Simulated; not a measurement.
`[CH3][Al]([Cl])[O][SiH3]`. Total charge 0; spin multiplicity 1.

```xyz
11

C     2.138    1.030    0.294
Al    0.875   -0.336   -0.218
Cl    1.531   -2.141   -1.062
O    -0.780   -0.149   -0.016
Si   -2.370   -0.499   -0.042
H     1.639    1.911    0.700
H     2.832    0.648    1.049
H     2.743    1.338   -0.563
H    -3.024    0.086    1.158
H    -2.590   -1.970   -0.040
H    -2.994    0.080   -1.261
```

(1) List the harmonic frequencies (cm⁻¹, unscaled) at PBE0-D4/def2-TZVP. (An estimate is asked.)

(2) Is this a minimum?

(3) Give the ideal-gas thermochemistry at 298.15 K and 1 bar (rigid rotor, harmonic oscillator; point group C1, symmetry number 1).

(4) Rotational constants (cm⁻¹)?

Answers

(1) Computed: 17, 21, 39, 74, 148, 219, 220, 427, 585, 670, 706, 722, 735, 737, 955, 958, 987, 1132, 1225, 1441, 1441, 2218, 2219, 2222, 3049, 3126, 3146.

(2) Yes, all 27 modes are real.

(3) Zero-point energy 176.1 kJ/mol; H(298) − E = 202.6 kJ/mol; entropy 426.7 J/(mol·K), of which translation 169.0, rotation 120.3, vibration 137.3; G(298) − E = 75.4 kJ/mol. Modes under 100 cm⁻¹ are hindered rotations or soft bends, so the harmonic entropy is rough.

(4) 0.1075, 0.04414, 0.03182.

Wall-clock times of runs on this molecule (11 atoms): PBE0-D4/def2-TZVP relaxation, 2.9 min; PBE0-D4/def2-TZVP vibrational analysis, 3.7 min. They ran on 4 threads (processor not recorded). The program was a development build.
